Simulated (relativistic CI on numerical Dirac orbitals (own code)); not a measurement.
Radial Dirac CI calculation of Re XXXV.

Command:

```sh
python run_levels.py task.json out
```

Input:

```
atom Re  Z=75  charge=34  electrons=41
nucleus A=187  rms_radius_fm=5.3698
hamiltonian dirac-coulomb  breit=on  qed=on  c_scale=1
orbitals kli  potential=per-configuration
slater_scale 1
correlation none
mixing on
grid step=0.0125 r_max=4.3
scf mixing=0.4 start=green max_iterations=150 tolerance=2e-08 node_fill=0.01
configurations
  [Kr] 4d5
  [Ar] 3d10 4s2 4p5 4d6
  [Ar] 3d10 4s2 4p4 4d7
end
```

Output:

```
SCF 1: [Kr] 4d5
 iter      energy (Ha)   residual   last orbital (Ha)
    1    -15856.658518   6.93e+00    -88.08956
    2    -16007.117126   3.76e+00    -70.55867
    3    -16067.541886   1.99e-01    -53.68788
    4    -16067.684805   1.31e-01    -54.13062
    5    -16067.766840   1.32e-03    -53.51507
    6    -16067.766992   3.33e-04    -53.51839
    7    -16067.766942   4.24e-05    -53.51783
    8    -16067.766947   1.69e-06    -53.51765
    9    -16067.766947   1.40e-06    -53.51766
   10    -16067.766947   5.75e-09    -53.51766
SCF 2: [Ar] 3d10 4s2 4p5 4d6
 iter      energy (Ha)   residual   last orbital (Ha)
    1    -15847.009462   6.94e+00    -88.08956
    2    -15998.771893   3.77e+00    -70.50364
    3    -16059.528738   1.99e-01    -53.61837
    4    -16059.679375   1.30e-01    -54.07139
    5    -16059.758676   1.23e-03    -53.45342
    6    -16059.758850   2.69e-04    -53.45601
    7    -16059.758811   3.41e-05    -53.45508
    8    -16059.758815   1.69e-06    -53.45494
    9    -16059.758815   1.44e-06    -53.45494
   10    -16059.758815   5.94e-09    -53.45495
SCF 3: [Ar] 3d10 4s2 4p4 4d7
 iter      energy (Ha)   residual   last orbital (Ha)
    1    -15837.217819   6.94e+00    -88.08956
    2    -15990.306101   3.77e+00    -70.44897
    3    -16051.400093   2.00e-01    -53.54995
    4    -16051.557902   1.29e-01    -54.01436
    5    -16051.635691   1.20e-03    -53.39210
    6    -16051.635884   2.22e-04    -53.39414
    7    -16051.635852   2.47e-05    -53.39286
    8    -16051.635856   9.03e-07    -53.39277
    9    -16051.635856   1.12e-06    -53.39277
   10    -16051.635855   6.12e-09    -53.39277
orbital energies (Ha): 3p3/2 -136.0367  3d3/2 -121.7029  3d5/2 -119.1557  4s -67.4193  4p1/2 -63.7102  4p3/2 -60.2655  4d3/2 -54.2440  4d5/2 -53.5177
configuration averages (Ha): Dirac-Coulomb, Breit, QED
  4p6 4d5                     -16067.766947   17.850435   12.272081
  4p5 4d6                     -16059.758815   17.810479   12.266260
  4p4 4d7                     -16051.635855   17.770901   12.260440
levels: no., configuration, term, J, E (cm-1), weight
   1 4p6 4d5                4P   5/2              0.0  0.29
   2 4p6 4d5                6S   5/2         112049.0  0.38
   3 4p6 4d5                4G   7/2         154663.4  0.35
   4 4p6 4d5                4D   3/2         156886.9  0.39
   5 4p6 4d5                2H   11/2        164469.7  0.41
   6 4p6 4d5                4G   9/2         177483.3  0.34
   7 4p6 4d5                4D   5/2         184921.2  0.33
   8 4p6 4d5                4P   1/2         190660.7  0.49
   9 4p6 4d5                2F   7/2         203244.2  0.39
  10 4p6 4d5                2D   3/2         244513.2  0.57
  11 4p6 4d5                2D   5/2         263251.9  0.30
  12 4p6 4d5                4D   7/2         291218.5  0.52
  13 4p6 4d5                2I   11/2        298602.7  0.51
  14 4p6 4d5                4G   9/2         303161.4  0.57
lowest total energy -16039.232615 Ha
end: converged
```

Against the reference input this run has: node fill of the KLI weights 0.01. The reference run ends at -16039.242582 Ha with Breit and QED terms.
